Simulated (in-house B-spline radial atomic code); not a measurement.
## Response and correlation of neutral flerovium

Closed shell [Rn] 5f14 6d10 7s2 (7p1/2)2. Computed with a B-spline radial code for spherical atoms: Dirac-Hartree-Fock, relativistic RPA (time-dependent Dirac-Hartree-Fock) for the response and second-order many-body perturbation theory for correlation, no-pair Dirac-Coulomb Hamiltonian, finite nucleus.

The shells are closed in jj coupling only; the real ground state mixes other jj configurations.

```csv
"multipole (bohr³, bohr⁵, bohr⁷)",uncoupled,coupled RPA
dipole,28.932,?
quadrupole,274.03,466.32
octupole,4091.5,5975.8
```

Task: What is the coupled dipole polarisability?

Result: 30.232 atomic units, +4 % against the uncoupled value.

Task: Which subshells carry the dipole polarisability?

Result: 7p1/2 64.0 %, 7s1/2 18.0 %, 6d5/2 14.4 %.

Task: What does the dipole shielding factor come to?

Result: The dipole shielding factor is 1.006, against the exact N/Z = 114/114 = 1.000 of the non-relativistic theorem.

Dipole polarisability at imaginary frequency:

| u (Eh) | α(iu) (bohr³) |
| --- | --- |
| 0 | 30.23 |
| 0.02 | 30.13 |
| 0.05 | 29.63 |
| 0.1 | 28.04 |
| 0.15 | 25.95 |
| 0.2 | 23.75 |
| 0.3 | 19.75 |
| 0.4 | 16.56 |
| 0.5 | 14.08 |
| 0.7 | 10.62 |
| 1 | 7.54 |
| 1.5 | 4.846 |
| 2 | 3.424 |
| 3 | 2.01 |
| 5 | 0.9776 |
| 10 | 0.343 |

Task: What dispersion coefficients follow for two such atoms?

Result: C6 = (3/π)∫α(iu)²du = 336.2 hartree·bohr⁶ and C8 = 18340 hartree·bohr⁸.

Task: How good is RPA here?

Result: The recommended dipole polarisability is 31 bohr³ (Schwerdtfeger and Nagle, table of static dipole polarizabilities (2023 update)); RPA is off by -2 %, the part due to correlation beyond RPA.

Lowest J = 1 odd-parity excitations:

```json
{"energy (eV)": "5.4791", "oscillator strength": "0.142", "leading channel": "7p1/2 → s1/2", "weight": "0.993"}
{"energy (eV)": "6.9732", "oscillator strength": "0.212", "leading channel": "7p1/2 → d3/2", "weight": "0.954"}
{"energy (eV)": "7.1448", "oscillator strength": "0.0549", "leading channel": "7p1/2 → s1/2", "weight": "0.956"}
{"energy (eV)": "7.6495", "oscillator strength": "0.0882", "leading channel": "7p1/2 → d3/2", "weight": "0.962"}
{"energy (eV)": "7.7353", "oscillator strength": "0.0235", "leading channel": "7p1/2 → s1/2", "weight": "0.963"}
```

Second-order correlation energy by the highest angular momentum of the excited pair (hartree): s -0.06659, p -0.4432, d -1.034, f -2.119, g -2.997, h -1.025, i -0.4725, k -0.2365.

Task: What is the second-order correlation energy at the partial-wave limit?

Result: The listed waves sum to -8.3948 hartree; extrapolating the increments as (l + 1/2)⁻⁴ gives -8.8783 hartree, -2.12 eV per electron.

Run time: the run behind this took 69 s of wall time on one thread (processor not recorded).
